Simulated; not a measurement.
Reactions of AlBH₄SSi (`[BH2][Al]1[SiH2][S]1`).

Computed with an electronic-structure code on PBE0-D4/def2-TZVP structures; ΔE is electronic, products minus reactants. CCSD(T)/CBS is the MP2 limit (def2-TZVPP, def2-QZVPP) plus CCSD(T) − MP2 in def2-TZVPP, frozen cores. Functionals use def2-TZVPP. For Br, Se outer-core shells are correlated without core-valence functions, which leaves a few kJ/mol of doubt a bond. Scalar relativity is left out up to krypton. One conformer a species, not always the lowest. Close contacts that the SMILES don't draw, and that count in the energies: Se···B 2.31 Å in `BC(O)=[Se]`; H···Al 1.92 Å in `B[S][Al]([F])[F]`.

```csv
reaction,r2SCAN-D4 (kcal/mol),ωB97M-V (kcal/mol),CCSD(T)/CBS(def2) (kcal/mol)
`[BH2][Al]1[SiH2][S]1` + `N[SiH2][SiH2]F` → `B[SiH](F)[SiH2]N` + `[AlH]1[SiH2][S]1`,0.5,0.4,1.2
`[BH2][Al]1[SiH2][S]1` + `[NH2][Zn][Br]` → `[Br][Al]1[SiH2][S]1` + `[BH2][Zn][NH2]`,-2.2,-2.5,-0.6
`[BH2][Al]1[SiH2][S]1` + `OC=[Se]` → `BC(O)=[Se]` + `[AlH]1[SiH2][S]1`,-18.0,-17.2,-15.2
`[BH2][Al]1[SiH2][S]1` + `[F][Al]([F])[SH]` → `B[S][Al]([F])[F]` + `[AlH]1[SiH2][S]1`,-27.8,-27.3,-26.8
`[BH2][Al]1[SiH2][S]1` + `[OH][Al]([OH])[F]` → `B[O][Al]([OH])[F]` + `[AlH]1[SiH2][S]1`,-36.2,-38.2,-36.5
`[BH2][Al]1[SiH2][S]1` + `CCN` → `BNCC` + `[AlH]1[SiH2][S]1`,-41.1,-42.9,-41.3
`[BH2][Al]1[SiH2][S]1` + `NB(O)Cl` → `BOB(N)Cl` + `[AlH]1[SiH2][S]1`,-31.3,-33.6,-32.3
```

Largest T1 diagnostic: 0.019, for `BC(O)=[Se]`.

Wall-clock times of runs on species here (5 to 12 atoms): PBE0-D4/def2-TZVPP single point (17 runs), 1.1 to 4.5 s each on 2 to 4 threads; PBE0-D4/def2-TZVP vibrational analysis (16 runs), 26 s to 2.9 min each on 2 threads. They ran on various Arm Neoverse and Intel Xeon processors (where recorded). Some hosts were shared, so the times are rough. The program was a development build.
